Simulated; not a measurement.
A set of 12 reactions (group exchange), with CCSD(T)/CBS values in kJ/mol:

| reaction | ΔE |
| --- | --- |
| `OC[SiH2]O` + `[OH][Ga]1[CH2][S]1` → `O[SiH2][Ga]1[CH2][S]1` + `OCO` | 31.5 |
| `N/C=C/[CH2][AlH2]` + `C=CS` → `C=[C]([AlH2])S` + `C/C=C/N` | -7.8 |
| `CCC#CCC` + `NBN` → `CB(N)N` + `CC#CCC` | -40.7 |
| `CC(C)CF` + `[AlH3]` → `CC(C)[CH2][AlH2]` + H–F | -73.1 |
| `Oc1ccc(O)cc1` + CH₄ → `Cc1ccc(O)cc1` + H₂O | -32.3 |
| `BCCI` + `[NH2][AlH][NH2]` → `[BH2][Al]([NH2])[NH2]` + `CCI` | 34.3 |
| `C=[N][SnH2][CH3]` + BH₃ → `[BH2][SnH2][CH3]` + `C=N` | 5.8 |
| `CC[Se][SiH2]C` + `C=NC` → `C=NC[SiH2]C` + `CC[SeH]` | 71.5 |
| `B[CH](Cl)[GaH][OH]` + `[F][ZnH]` → `B[CH](Cl)[Zn][F]` + `[OH][GaH2]` | -16.3 |
| `O[SiH2]S[SiH](Cl)Cl` + `F[SiH3]` → `F[SiH2][SiH](Cl)Cl` + `O[SiH2]S` | 84.1 |
| `[F][Sn]([Cl])([Cl])[Br]` + `FC1C=C1[SiH3]` → `[F][Sn]([SiH3])([Cl])[Cl]` + `FC1C=C1Br` | 125.7 |
| `OC[SeH]` + CH₄ → `CC[SeH]` + H₂O | -45.6 |

Isolated molecules relaxed with PBE0-D4/def2-TZVP; ΔE leaves out vibrations. CCSD(T)/CBS is the MP2 limit (def2-TZVPP, def2-QZVPP) plus CCSD(T) − MP2 in def2-TZVPP, frozen cores. This one scheme is used for every species. Double bonds are as drawn, so ΔE can hold a change between cis and trans. DFT in def2-TZVPP. B3LYP here is the variant with VWN-RPA as its local correlation; programs differ in this. def2 core potentials past Kr. For Br, Ga, I, Se, Sn outer-core shells are correlated without core-valence functions, which leaves a few kJ/mol of doubt a bond. Scalar relativity is left out up to krypton. Each species was taken in one conformer, which may not be the lowest. Close contacts that the SMILES don't draw, and that count in the energies: Cl···B 2.10 Å in `B[CH](Cl)[GaH][OH]`.

Q: Give the mean, mean absolute and largest difference (level minus CCSD(T)/CBS, kJ/mol) for: PBE0-D4, B3LYP-D4, ωB97M-V, B2PLYP, PBE, B3LYP, HF/def2-TZVPP, SCS-MP2/def2-TZVPP, CCSD/def2-TZVPP, CCSD(T)/def2-TZVPP, HF/def2-QZVPP, MP2/def2-QZVPP, SCS-MP2/def2-QZVPP, CCSD/CBS(def2). (Estimate.)

A: The calculation gave: 
| level | mean | mean absolute | largest |
| --- | --- | --- | --- |
| PBE0-D4 | -0.8 | 7.2 | -15.2 |
| B3LYP-D4 | 1.6 | 6.5 | 14.9 |
| ωB97M-V | 3.1 | 4.9 | 11.4 |
| B2PLYP | 2.0 | 5.6 | 14.8 |
| PBE | -1.8 | 12.3 | -27.3 |
| B3LYP | 0.8 | 9.5 | 23.9 |
| HF/def2-TZVPP | 4.9 | 10.8 | 40.3 |
| SCS-MP2/def2-TZVPP | 2.8 | 4.3 | 11.4 |
| CCSD/def2-TZVPP | 0.0 | 3.7 | 10.2 |
| CCSD(T)/def2-TZVPP | 0.3 | 3.1 | -7.6 |
| HF/def2-QZVPP | 4.8 | 11.3 | 39.5 |
| MP2/def2-QZVPP | 2.0 | 5.3 | 12.5 |
| SCS-MP2/def2-QZVPP | 2.6 | 3.4 | 11.0 |
| CCSD/CBS(def2) | -0.3 | 1.5 | 3.7 |

The largest T1 diagnostic in the set is 0.018, for `[F][ZnH]` (customary mark 0.02).

CCSD(T)/CBS is a level of theory with its own doubt, and the functionals carry their triple-zeta basis error, so these figures describe this set and don't rank the functionals.

Wall times of runs on species here (2 to 16 atoms): PBE0-D4/def2-TZVPP single point (45 runs), 0.15 to 12 s each on 2 to 4 threads, plus one NVIDIA H100 GPU for 5 of the runs; B97M-V/def2-TZVPP single point (37 runs), 0.45 to 19 s each on 2 to 4 threads, plus one NVIDIA H100 GPU for 3 of the runs; MP2/def2-QZVPP single point (31 runs), 4.8 to 68 s each on 2 to 4 threads, plus one NVIDIA H100 GPU for 5 of the runs; PBE0-D4/def2-TZVP vibrational analysis (37 runs), 0.8 s to 8.3 min each on 2 to 4 threads, plus one NVIDIA H100 GPU for 3 of the runs. They ran on various AMD EPYC, Arm Neoverse and Intel Xeon processors (where recorded). Some hosts and some GPUs were shared with other jobs. The program was a development build.
